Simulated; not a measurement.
Born–Oppenheimer molecular dynamics of C3H10FNSi (16 atoms, charge 0, multiplicity 1). It starts from a relaxed structure.

Level of theory: RKS B3LYP-D4/STO-3G.

| Quantity | Value |
| --- | --- |
| ensemble | NVT, Nosé–Hoover chain |
| time step | 1 fs |
| steps asked | 166 |
| set temperature | 50 K |
| thermostat | time constant 100 fs, chain length 3 (defaults) |
| seed | 20975 |

First frame:

```xyz
16
Properties=species:S:1:pos:R:3
C 0.878 0.717 1.774
N 1.088 0.356 0.314
C -0.092 -0.481 -0.202
C 0.361 -1.058 -1.598
F -0.355 -1.572 0.671
Si -1.636 0.656 -0.415
H 1.821 1.133 2.167
H 0.577 -0.146 2.402
H 0.096 1.492 1.850
H 1.907 -0.322 0.328
H -0.441 -1.667 -2.042
H 1.254 -1.692 -1.477
H 0.606 -0.234 -2.285
H -2.643 -0.078 -1.146
H -1.267 1.833 -1.164
H -2.176 1.040 0.867
```

**Question.** How far do the bonds stretch over the last three quarters of this one trajectory? (Pairs bonded in most of those frames.)

**Answer.** 
```csv
bond,mean (Å),spread (Å),shortest,longest
C1–N2,1.519,0.008,1.50,1.54
C1–H7,1.103,0.009,1.09,1.12
C1–H8,1.109,0.009,1.09,1.13
C1–H9,1.103,0.010,1.09,1.12
N2–C3,1.535,0.007,1.52,1.55
N2–H10,1.064,0.005,1.05,1.07
C3–C4,1.578,0.010,1.56,1.60
C3–F5,1.421,0.009,1.41,1.44
C3–Si6,1.928,0.009,1.91,1.94
C4–H11,1.101,0.007,1.08,1.12
C4–H12,1.102,0.009,1.08,1.12
C4–H13,1.101,0.017,1.07,1.13
Si6–H14,1.445,0.008,1.43,1.46
Si6–H15,1.444,0.010,1.43,1.46
Si6–H16,1.444,0.016,1.42,1.47
```

Mean temperature of the second half: 33 K. The conserved energy stayed within 0.25 meV per atom of its start (net change 0.17 meV per atom), so the integration is sound. The mean temperature of the second half is 34 % below the set value. A run of 0.17 ps of so small a system gives no equilibrium averages. Limits of this set-up: minimal basis.

Time of the run: 6.9 min on 1 thread of Arm Neoverse V2, on a shared host, peak memory 0.1 GiB.
